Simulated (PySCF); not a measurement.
# Unknown compound

The spectra below were simulated for a compound C4H9NO2.

¹H NMR (400 MHz, computed): δ 1.50 (s, 9H).

¹³C{¹H} NMR (computed): δ 87.7 (C), 30.1 (CH3).

[PySCF: GIAO B97-2/pcSseg-2 shieldings; geometry from PBE0-D3(BJ)/def2-TZVP; no solvent; single conformer; one averaged value for each set of equivalent atoms; relativity neglected]

Shifts are taken against calculated references (same method and geometry level): ¹H (31.64 ppm) and ¹³C (185.38 ppm) vs TMS.

Question: Propose a structure and justify it.

Answer: 
Rings plus π bonds: 1 (no ring in the answer). 2 carbon signals for 4 carbons: some carbons are equivalent by symmetry or fast rotation. Carbon types of the structure: 1 × C, 3 × CH3, which accounts for all hydrogens. δC 87.7: fully substituted sp3 carbon bonded to N; pulled downfield by the heteroatom. δC 30.1: methyl carbon; a saturated carbon with 1 carbon neighbour and no heteroatom attached. δH 1.50: hydrogen on a methyl carbon.

These data were computed for `CC(C)(C)[N+](=O)[O-]`.

The shifts were computed for this structure.

Shifts are as computed. Against solution values, carbons near 30 ppm lie about +3 ppm off and those near 130 ppm about +7 ppm. Of 1211 compounds with measured shifts, 218 miss one by over three times the rms of a fit or turn the order of signals round; such compounds aren't used in these exercises.

Run time: the B97-2/pcSseg-2 NMR shielding run behind this (16 atoms in its input) took 70 s on one thread of Arm Neoverse V1, with a peak memory of 1.6 GiB. The host was shared with other jobs.
